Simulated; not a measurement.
Results at the PBE0-D4/def2-TZVP geometry: HOMO energy (ωB97M-V/def2-TZVPP) -9.78 eV; HOMO energy (B3LYP/def2-TZVPP) -7.17 eV; LUMO energy (PBE/def2-TZVPP) -1.49 eV.

Each molecule was computed in one conformer, which needn't be the lowest.

(1) Which molecule gave them?
A. `B[CH]([AlH2])BN`
B. `CC(=N)C[SiH3]`
C. `C=C[SiH2]CN`
D. `C=NC[SiH2]C`

Results:

(1) D. The others give `CC(=N)C[SiH3]`: -9.86, -7.21, -1.10; `B[CH]([AlH2])BN`: -9.88, -7.50, -1.85; `C=C[SiH2]CN`: -8.80, -6.28, -1.51.

B3LYP here is the variant with VWN-RPA as its local correlation; programs differ in this.

Wall-clock times of runs on species here: PBE0-D4/def2-TZVP vibrational analysis (2 runs), 2.8 to 6.5 min each. They ran on 4 threads of virtual AMD Turin (where recorded). Some shared hosts; development build.
